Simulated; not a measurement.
Cr11+, configuration [He] 2s2 2p5 3s2 3p2 (not the ground configuration).

Calculated with a radial shooting solver on a logarithmic mesh with Libxc functionals: scalar-relativistic Kohn-Sham, r2SCAN, spin-polarised, spherical densities, finite nucleus; open shells are filled with parallel spins first; meta-GGA in the generalised Kohn-Sham scheme; Fermi nuclear charge, rms radius 3.6452 fm.

Energy parts (eV):
| part | energy |
|---|---|
| total | -26678.109 |
| kinetic | 26975.978 |
| electron-nucleus | -59390.330 |
| Hartree | 6782.606 |
| exchange-correlation | -1046.363 |

Orbitals (lengths in bohr, moments of r in powers of bohr; r(max) is where P^2 peaks):
| orbital | occ. | eigenvalue (eV) | <1/r> | r(max) |
|---|---|---|---|---|
| 1s up | 1 | -6274.764 | 23.88 | 0.04161 |
| 1s down | 1 | -6267.674 | 23.90 | 0.04159 |
| 2s up | 1 | -1006.088 | 5.196 | 0.2399 |
| 2s down | 1 | -997.3158 | 5.176 | 0.2404 |
| 2p up | 3 | -904.9469 | 5.082 | 0.1939 |
| 2p down | 2 | -893.2018 | 5.062 | 0.1949 |
| 3s up | 1 | -327.7251 | 1.896 | 0.6996 |
| 3s down | 1 | -318.2238 | 1.872 | 0.7029 |
| 3p up | 2 | -295.8436 | 1.821 | 0.6905 |
| 3p down | 0 | -286.3050 | 1.802 | 0.6945 |
| 3d up | 0 | -248.8591 | 1.689 | 0.5954 |
| 3d down | 0 | -240.4280 | 1.681 | 0.5925 |
| 4s up | 0 | -148.3065 | 0.9462 | 1.490 |
| 4s down | 0 | -141.2140 | 0.9899 | 1.454 |
| 4p up | 0 | -136.5419 | 0.9039 | 1.535 |
| 4p down | 0 | -128.5632 | 0.9568 | 1.483 |
| 4f up | 0 | -110.4533 | 0.8035 | 1.200 |
| 4f down | 0 | -102.7019 | 0.8307 | 1.195 |

The highest occupied level is 3p up at -295.84 eV. The electron density at the nucleus is 1.162e+04 e/bohr^3 (large components only). The density falls to 0.001 e/bohr^3 at r = 1.79 bohr. The spin density at the nucleus is 0.036 e/bohr^3 (1s -8.263, 2s 5.305, 3s 2.994). Summed over all electrons, <r^2> = 3.212 bohr^2, which gives a Langevin (diamagnetic) susceptibility term of -2.54 x 10^-6 cm^3/mol. Spin moment in Bohr magnetons: 3.

The calculation behind this needed 0.15 s of wall time on one thread (processor not recorded).
